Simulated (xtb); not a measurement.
B(Cl)(NHMe)(OMe) (C2H7BClNO), SMILES B(Cl)(OC)NC. All values are semi-empirical tight-binding results from xtb (GFN2-xTB unless named), good for trends rather than for accurate numbers. Geometry optimised at GFN2-xTB. The values are those of a single conformer.

Computed properties:
The point group as xtb finds it comes out as Cs and the orbital gap is 6.41 eV. The dipole moment is 5.06 D and the zero-point energy is 62.7 kcal/mol. The G − E(el) at 298.15 K (modified RRHO) is 42.2 kcal/mol and the static polarisability (D4 model) is 66.3 bohr³. The solvation energy, GFN2-xTB/ALPB(water) is -4.6 kcal/mol. The solvation energy, GFN2-xTB/ALPB(ch2cl2) is -7.8 kcal/mol.
